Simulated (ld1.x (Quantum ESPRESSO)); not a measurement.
# Building the RRKJ potential for Ce (Z = 58) (PBEsol, scalar-relativistic).

```json
{
  "Element": "Ce",
  "Generator": "ld1.x (Quantum ESPRESSO) 7.5",
  "Type": "norm-conserving RRKJ (Kleinman–Bylander form)",
  "Functional": "PBEsol",
  "Relativity": "scalar-relativistic",
  "Frozen core": "[Kr] 4d10",
  "Valence charge": "12",
  "Reference configuration": "4f0.5 5s2 5p6 5d1.5 6s2 6p0",
  "Partial waves": "5s (bound): rc 2.65 bohr; 5p (bound): rc 2.20 bohr; 5d (bound): rc 3.45 bohr; 4f (bound): rc 1.20 bohr",
  "Local potential": "all-electron potential smoothed inside 1.70 bohr (lloc = -1)",
  "Core correction": "Bessel-smoothed model core inside 0.85 bohr",
  "rho0": "0.005"
}
```

Occupied shells without a wave of their own: 6s. They enter only through the test configuration that unscreens the potential, and ld1.x also counts them in the model core charge.

All-electron outer shells of the reference configuration (PBEsol, scalar-relativistic, ld1.x):

| shell | level (eV) | outermost node (bohr) | outermost maximum (bohr) |
| --- | --- | --- | --- |
| 4p | -214.75 | 0.33 | 0.62 |
| 4d | -114.12 | 0.31 | 0.66 |
| 5s | -42.26 | 0.75 | 1.35 |
| 5p | -24.51 | 0.80 | 1.53 |
| 4f | -8.33 | – | 0.70 |
| 6s | -3.91 | 1.79 | 3.63 |
| 5d | -3.58 | 0.91 | 2.10 |
| 6p | -1.36 | 2.12 | 4.72 |

Task: Is a potential produced?

Result: No. ld1.x (Quantum ESPRESSO) 7.5 stopped with "run_pseudo: Errors in PS-KS equation": the pseudo-atom solver did not find the valence states with the expected number of nodes, which is the usual sign of a ghost state. Before that it printed "Warning: n=2, l=0 expected 1 nodes, found 2".

Cost: the run behind this lasted 0.92 s of wall time on one thread (processor not recorded).
